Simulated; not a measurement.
Species: Gd I. Configuration: [Xe] 4f7 5d0.75 6s2 6p0.25 (fractional occupations, a model configuration). Method: Dirac Kohn-Sham, PBE, spin-unpolarised, spherical densities, point nucleus; open shells fill j = l - 1/2 first; computed with a radial shooting solver on a logarithmic mesh with Libxc functionals.

X-ray form factor f0, the Fourier transform of the density (f0(0) = 64):

| sin(theta)/lambda (1/angstrom) | f0 (electrons) |
|---|---|
| 0.05 | 62.556 |
| 0.1 | 59.396 |
| 0.15 | 55.930 |
| 0.2 | 52.513 |
| 0.25 | 49.158 |
| 0.3 | 45.930 |
| 0.4 | 40.167 |
| 0.5 | 35.436 |
| 0.6 | 31.517 |
| 0.8 | 25.359 |
| 1 | 21.005 |
| 1.25 | 17.525 |
| 1.5 | 15.242 |
| 2 | 11.626 |

Run time: the calculation behind this needed 0.22 s of wall time on one thread (processor not recorded).
